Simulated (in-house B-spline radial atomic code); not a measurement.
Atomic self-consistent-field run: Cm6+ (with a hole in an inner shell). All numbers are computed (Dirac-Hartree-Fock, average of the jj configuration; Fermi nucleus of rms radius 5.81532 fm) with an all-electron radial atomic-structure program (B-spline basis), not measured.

In the input, a minus or plus after the letter marks the j = l - 1/2 or j = l + 1/2 subshell.

Command:
```bash
python run_scf.py task.json out
```
Settings (nuclear radius in fm, mass in u):
```
Z                96
configuration    1s2 2s2 2p6 3s2 3p6 3d10 4s2 4p6 4d10 4f14 5s2 5p-1 5p+4 5d10 5f5 6s2 6p6
hamiltonian      dirac
method           hf
spin_polarised   False
nucleus          fermi
rms_radius       5.81532
atomic_mass      247.07035
speed_of_light   137.035999084
```

Output (hartree, bohr):
```
 radial grid: 68 intervals, B-splines of order 8, outer radius 28.6567 bohr

 iter        energy (Eh)    residual
    1      -31283.833256    2.12e+00
    2      -31301.025769    6.44e-01
    3      -31305.383456    1.64e-01
    4      -31305.744891    5.18e-02
    5      -31305.783158    1.69e-02
    6      -31305.788198    4.90e-03
    7      -31305.788617    3.05e-04
    8      -31305.788621    1.16e-04
    9      -31305.788621    3.04e-06
   10      -31305.788621    4.26e-07

 total energy                    -31305.78862
 kinetic                           39190.0556
 electron-nucleus                 -81308.0063
 electron-electron                 10812.1620

 first-order corrections (not in the total)
   Gaunt                            49.1059
   retardation                      -5.1531
   frequency dependence             -1.2398
   self-energy                      40.8702
   Uehling                         -10.9004
   Wichmann-Kroll                    0.6080
   recoil                            0.0387

 orbital      occ     eigenvalue          <r>       <r^2>       <1/r>       <r^4>     <1/r^3>       r_max    small
 1s1/2      2.000     -4751.6546     0.012807  0.00023181     132.364 1.56007e-07           -    0.007512  1.41e-01
 2s1/2      2.000      -912.1755    0.0528812  0.00338766     33.8041 2.06841e-05           -     0.04544  3.35e-02
 2p1/2      2.000      -880.0845    0.0426068  0.00231591     33.7455 1.17166e-05           -     0.03207  3.36e-02
 2p3/2      4.000      -705.7482    0.0533577  0.00347275     23.9333 2.37748e-05     41206.5      0.0415  2.79e-02
 3s1/2      2.000      -239.2759     0.137833   0.0219148     12.2496 0.000732306           -      0.1285  1.16e-02
 3p1/2      2.000      -224.6446     0.129285   0.0196353     12.1474 0.000618437           -      0.1187  1.15e-02
 3p3/2      4.000      -183.6552     0.148471   0.0256632     9.55849  0.00103443       10448      0.1372  9.87e-03
 3d3/2      4.000      -160.8762     0.127896   0.0192056      9.4411 0.000651193     1858.02      0.1053  9.73e-03
 3d5/2      6.000      -152.8277     0.133503   0.0207996     8.94095  0.00075205     1396.02      0.1102  9.32e-03
 4s1/2      2.000       -66.7650     0.298349    0.100588     5.24485   0.0144629           -      0.2854  4.25e-03
 4p1/2      2.000       -60.0073      0.29645    0.100131     5.12756   0.0146762           -      0.2813  4.14e-03
 4p3/2      4.000       -48.9864     0.332139    0.125339     4.27421   0.0228415     2841.82      0.3159  3.56e-03
 4d3/2      4.000       -38.3131     0.327265    0.123343     4.09237   0.0233094      480.15      0.3033  3.33e-03
 4d5/2      6.000       -36.3117     0.338125    0.131444     3.91623    0.026398     350.979      0.3133  3.18e-03
 4f5/2      6.000       -22.2479     0.323764    0.122026     3.65394   0.0259925     88.2914      0.2644  2.82e-03
 4f7/2      8.000       -21.7197     0.329086    0.125931     3.58749   0.0276104     82.2081      0.2688  2.75e-03
 5s1/2      2.000       -18.0830     0.614474    0.421605     2.34381    0.247621           -      0.5867  1.40e-03
 5p1/2      1.000       -15.4420     0.638746    0.458608     2.22874    0.302397           -      0.6018  1.30e-03
 5p3/2      4.000       -12.5892     0.708583    0.562612     1.92282    0.448452     692.902       0.669  1.10e-03
 5d3/2      4.000        -8.2601     0.780641    0.689944     1.70475    0.707572     99.0354      0.7142  8.98e-04
 5d5/2      6.000        -7.9213     0.802792    0.729273     1.64727    0.789242     72.3482       0.735  8.59e-04
 5f5/2      2.143        -3.3780      1.03689     1.25126     1.24458     2.64441     11.3606      0.8688  5.20e-04
 5f7/2      2.857        -3.3370      1.04989     1.28272     1.22782     2.77829     10.6118      0.8797  5.10e-04
 6s1/2      2.000        -5.1454      1.29285     1.85826     1.03996     4.81198           -       1.211  3.86e-04
 6p1/2      2.000        -4.1278      1.38995     2.15792    0.968915     6.58359           -       1.295  3.51e-04
 6p3/2      4.000        -3.5406      1.55867     2.70198    0.832803     10.2282     139.456       1.447  2.72e-04
```

Run time, properties included: 1.5 s on 1 thread of Arm Neoverse V2 (shared host).

For the Dirac Hamiltonian the kinetic term is c α·p + (β - 1)c².
